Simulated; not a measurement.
Coupled-cluster diagnostics for the cluster MnCl₂.

Geometry of the doublet (B3LYP-D4/def2-TZVP):

```xyz
3

Mn    0.000    0.000    0.000
Cl   -1.508   -1.498   -0.377
Cl    1.508    1.498    0.377
```

Correlated methods freeze 15 core orbitals; core or outer-core shells of Mn are correlated, in sets that lack core-valence functions. At PBE0-D4/def2-TZVP a triplet of charge 1 lies 2.46 eV below the restricted singlet at the same geometry. That triplet is doubtful there (⟨S²⟩ 3.47, where a pure state has 2.00). At PBE0-D4/def2-TZVPD a triplet of charge -1 lies 2.16 eV below the restricted singlet at the same geometry. That triplet is doubtful there (⟨S²⟩ 3.03, where a pure state has 2.00). The structure comes from a short search, and lower isomers may exist.

Geometry of the charge 0 sextet (B3LYP-D4/def2-TZVP):

```csv
atom,x (Å),y (Å),z (Å)
Mn1,0.000,0.000,0.000
Cl2,0.629,1.484,1.481
Cl3,-0.629,-1.484,-1.481
```

(1) Estimate the CCSD(T) correlation energy, the shares of MP2 and (T), T1 and the reference's ⟨S²⟩ for: charge 0, sextet, own geometry in def2-TZVPP; charge 1, singlet, vertical in def2-TZVPP; charge -1, singlet, vertical in def2-TZVPD; and the rough time on 4 threads of Arm Neoverse V1 on a shared host.

Answers

(1) 
| state | basis | correlation (eV) | MP2 share (%) | (T) share (%) | T1 | ⟨S²⟩ (pure) | wall time | remarks |
| --- | --- | --- | --- | --- | --- | --- | --- | --- |
| charge 0, sextet, own geometry | def2-TZVPP | -24.242 | 92.9 | 3.3 | 0.018 | 8.77 (8.75) | 14 s | – |
| charge 1, singlet, vertical | def2-TZVPP | -27.182 | 87.5 | 7.1 | 0.088 | 0.00 (0.00) | 59 s | large T1 (0.088), restricted SCF unstable |
| charge -1, singlet, vertical | def2-TZVPD | -24.898 | 94.3 | 4.3 | 0.027 | 0.00 (0.00) | 61 s | restricted SCF unstable |
Customary marks for T1 are 0.02 (closed shells), 0.045 (open shells) and about 0.05 (3d metals). T1 exceeds 0.02 in 2 of 3 rows and 0.045 in 1; the higher it lies, the less the single-reference result can be trusted.
